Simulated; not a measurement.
Total energies of trans-[CrF2(en)2]+ (C₄H₁₆CrF₂N₄⁺) from the program at PBE0-D4/def2-TZVP, gas phase (1 Eh = 27.2114 eV = 2625.5 kJ/mol). The reference geometry is relaxed at PBE-D4/def2-SVP.

```json
{"state": "charge 1 quartet", "geometry": "reference", "energy (Eh)": "-1624.65470"}
{"state": "charge 2 triplet", "geometry": "reference", "energy (Eh)": "-1624.19936"}
{"state": "charge 0 quintet", "geometry": "reference", "energy (Eh)": "-1624.76081"}
```

Other spin states of the ions weren't run at this level and may lie lower.

**Question.** Work out the vertical ionisation energy to the triplet.

**Answer.** E(charge 2 triplet) − E(charge 1 quartet) = -1624.19936 − (-1624.65470) = 0.45534 Eh = 12.39 eV. For comparison, −ε of the highest occupied level of the spin that leaves is 10.72 eV at this level, 1.67 eV less.

**Question.** Work out the vertical electron affinity, to the quintet.

**Answer.** E(charge 1 quartet) − E(charge 0 quintet) = -1624.65470 − (-1624.76081) = 0.10611 Eh = 2.89 eV.

**Question.** Give the fundamental gap IE − EA, the Mulliken electronegativity (IE + EA)/2 and the hardness (IE − EA)/2.

**Answer.** From the values in Eh: IE − EA = 0.45534 − 0.10611 = 0.34923 Eh = 9.50 eV; (IE + EA)/2 = 7.64 eV; (IE − EA)/2 = 4.75 eV.

  The doublet lies 0.99 eV above the quartet at this level but is left out (at the level of its geometry, ⟨S²⟩ 1.57, where a pure state has 0.75).

Timing: 3 timed runs behind this (PBE0-D4/def2-TZVP single point; inputs of 27 atoms) took 37 to 98 s of wall time each, on 8 threads of Arm Neoverse V2. Launch command: `dft run in.yaml --threads 8 --pin off --events-out ev --progress --plain --max-ram 19148MiB`. The hosts were shared with other jobs. The program was a development build.
